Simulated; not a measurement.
Species: the uranium ion U2+. Configuration: [Rn] 5f2 7p2 (not the ground configuration). Method: scalar-relativistic Kohn-Sham, revPBE, spin-polarised, spherical densities, finite nucleus; open shells are filled with parallel spins first (spin-orbit coupling, left out, can overturn this in heavy ions); Fermi nuclear charge, rms radius 5.8571 fm; computed with a radial shooting solver on a logarithmic mesh with Libxc functionals.

Normalised radial functions P(r) = r R(r), r in bohr:

```
   r/bohr * 5f down (the largest magnitude, 0.914, reaches the edge; | marks zero)
 0.001219                             *
 0.001665                             *
 0.002293                             *
 0.003158                             *
 0.004349                             *
 0.005989                             *
 0.008182                             *
  0.01127                             *
  0.01552                             *
  0.02137                             *
  0.02943                             *
   0.0402                             *
  0.05537                             |*
  0.07625                             |  *
    0.105                             |    *
   0.1446                             |        *
   0.1975                             |            *
    0.272                             |            *
   0.3746                             |     *
   0.5159                      *      |
   0.7105        *                    |
   0.9785  *                          |
    1.337    *                        |
    1.841            *                |
    2.535                    *        |
    3.491                          *  |
    4.808                            *|
    6.568                             *
    9.045                             *
    12.46                             *
```

5f down (empty): eigenvalue -24.600 eV, 1 radial node at r = 0.437 bohr, <r> = 1.35 bohr, 90 % of the charge inside 2.12 bohr.

The calculation behind this needed 0.42 s of wall time on one thread (processor not recorded).
